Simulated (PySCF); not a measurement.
## Spin–spin coupling constants

Cartesian coordinates in Å; atom numbers follow the order of the lines, from 1:
```xyz
14

Br    1.438    2.556    2.587
Ga    0.598    1.060    1.067
C    -0.745    1.279   -0.364
C    -1.008   -0.199   -0.689
C     0.276   -1.049   -0.579
C     0.979   -0.856    0.774
H    -1.648    1.843   -0.092
H    -0.278    1.803   -1.217
H    -1.753   -0.600    0.023
H    -1.449   -0.323   -1.692
H     0.035   -2.109   -0.765
H     0.963   -0.747   -1.390
H     0.494   -1.447    1.570
H     2.042   -1.134    0.764
```

Couplings: B3LYP/pcJ-1 (pcSseg-1 on Br, pcSseg-1 on Ga) (without the spin–dipole term) in PySCF 2.14, geometry PBE0-D3(BJ)/def2-SVP; gas phase, one conformer, non-relativistic. Couplings are averaged over pairs made equivalent by symmetry, fast rotation or ring inversion, so a value needn't be that of the named pair in this geometry, while other rotamers aren't included; one pair stands for each set, and the list holds those of at least 0.8 Hz over up to four bonds.

Isotopes: 13C, 1H.

```json
{"pair": "C3, C4", "bonds": "1", "J (Hz)": "34.7"}
{"pair": "C3, H7", "bonds": "1", "J (Hz)": "?"}
{"pair": "C4, C5", "bonds": "1", "J (Hz)": "34.8"}
{"pair": "C4, H9", "bonds": "1", "J (Hz)": "134.2"}
{"pair": "C3, C6", "bonds": "2", "J (Hz)": "13.7"}
{"pair": "C3, H9", "bonds": "2", "J (Hz)": "-2.5"}
{"pair": "C4, H7", "bonds": "2", "J (Hz)": "-1.9"}
{"pair": "C4, H11", "bonds": "2", "J (Hz)": "-2.8"}
{"pair": "H7, H8", "bonds": "2", "J (Hz)": "?"}
{"pair": "H9, H10", "bonds": "2", "J (Hz)": "?"}
{"pair": "C3, H11", "bonds": "3", "J (Hz)": "5.1"}
{"pair": "C4, H13", "bonds": "3", "J (Hz)": "5.9"}
{"pair": "H7, H9", "bonds": "3", "J (Hz)": "?"}
{"pair": "H7, H10", "bonds": "3", "J (Hz)": "8.7"}
{"pair": "H9, H11", "bonds": "3", "J (Hz)": "5.4"}
{"pair": "H9, H12", "bonds": "3", "J (Hz)": "9.3"}
{"pair": "H7, H14", "bonds": "4", "J (Hz)": "?"}
```

Estimate the withheld couplings, with signs.

## Answers


- 1J(C3,H7) = 140.3 Hz (mean over equivalent pairs that range from 133.5 to 147.1 Hz in this conformer)
- 2J(H7,H8) = -15.8 Hz
- 2J(H9,H10) = -14.6 Hz
- 3J(H7,H9) = 9.1 Hz (mean over equivalent pairs that range from 8.0 to 10.2 Hz in this conformer)
- 4J(H7,H14) = -0.9 Hz

Relativistic effects of the heavier atoms present are left out.

Timing: the PySCF run behind this (14 atoms in its input) took 75 s (wall time) on one thread (processor not recorded).
